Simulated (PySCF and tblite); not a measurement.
Values are calculated unless marked as measured or tabulated.
C5H8F4, numbered as in [CH3:1][CH2:2][C:3]([F:4])([F:5])[CH2:6][CH:7]([F:8])[F:9].

Free energies: PBE0-D3(BJ)/pcSseg-1 on GFN2-xTB structures plus GFN2-xTB thermal terms, symmetry and mirror images included. Conformers within 2.5 kcal/mol (GFN2-xTB free energy) were kept, 7 at most. GIAO shieldings: PBE0/pcSseg-1. Shifts are against TMS (¹H), TMS (¹³C), CFCl3 (¹⁹F) at the same level. (PySCF 2.14, tblite 0.8.)

(1) What shifts does this protocol give at 298.15 K under fast conformational exchange?

(2) How do the conformers differ?

(3) Which signal moves most, for its nucleus, between 250 and 350 K through the change of populations alone?

Unscaled ¹⁹F shifts at such levels can be off by tens of ppm; differences between conformers or isomers are more reliable. Shifts are unscaled: against experiment ¹³C can be off by 15 ppm or more and ¹H by 0.8 ppm. For its torsions the set is small; conformers may be missing.

Answers

(1) ¹H: 6.37 (H7, 1H), 2.47 (H6, 2H), 1.97 (H2, 2H), 1.19 (H1, 3H) ppm. ¹³C: 128.6 (C3), 120.8 (C7), 46.6 (C6), 34.5 (C2), 8.7 (C1) ppm. ¹⁹F: -124.5 (F4/F5), -135.1 (F8/F9) ppm.

(2) Torsions listed: C1–C2–C3–F4, F4–C3–C6–C7, C3–C6–C7–F8. Of a mirror pair one member is shown.
```csv
conformer,shape,weight %
1,"58°, 56°, -167°",40.9
2,"180°, 59°, -168°",39.6
3,"58°, -53°, -155°",7.9
4,"178°, -57°, -87°",5.5
5,"179°, -50°, -155°",4.8
```

Not shown: 2 more, 1.3 % in all.

```json
{"signal": "H1", "1": "1.26", "2": "1.13", "3": "1.28", "4": "1.12", "5": "1.08", "average": "1.19"}
{"signal": "H2", "1": "1.93", "2": "2.06", "3": "1.80", "4": "1.97", "5": "1.99", "average": "1.97"}
{"signal": "H6", "1": "2.48", "2": "2.54", "3": "2.32", "4": "2.31", "5": "2.31", "average": "2.47"}
{"signal": "H7", "1": "6.31", "2": "6.29", "3": "6.67", "4": "6.70", "5": "6.64", "average": "6.37"}
{"signal": "C1", "1": "7.3", "2": "10.1", "3": "7.2", "4": "9.9", "5": "10.0", "average": "8.7"}
{"signal": "C2", "1": "34.5", "2": "33.7", "3": "36.0", "4": "35.6", "5": "36.0", "average": "34.5"}
{"signal": "C3", "1": "127.6", "2": "129.8", "3": "127.0", "4": "129.0", "5": "129.1", "average": "128.6"}
{"signal": "C6", "1": "48.7", "2": "43.9", "3": "49.7", "4": "45.4", "5": "46.1", "average": "46.6"}
{"signal": "C7", "1": "120.9", "2": "121.0", "3": "119.9", "4": "119.9", "5": "120.3", "average": "120.8"}
{"signal": "F4/F5", "1": "-129.5", "2": "-117.8", "3": "-134.6", "4": "-124.2", "5": "-123.6", "average": "-124.5"}
{"signal": "F8/F9", "1": "-134.2", "2": "-138.2", "3": "-130.3", "4": "-131.0", "5": "-130.0", "average": "-135.1"}
```

(3) H7: 6.35 ppm at 250 K, 6.37 ppm at 298.15 K, 6.38 ppm at 350 K.


Conformer gaps in pcSseg-1 on xTB geometries can be 2 kcal/mol off for S=O, P=O and other polar bonds.

Run time: the calculation behind this (17 atoms in its input) took 3 min (wall time) on one thread of Arm Neoverse V2. The host was shared with other jobs, which can slow a run.
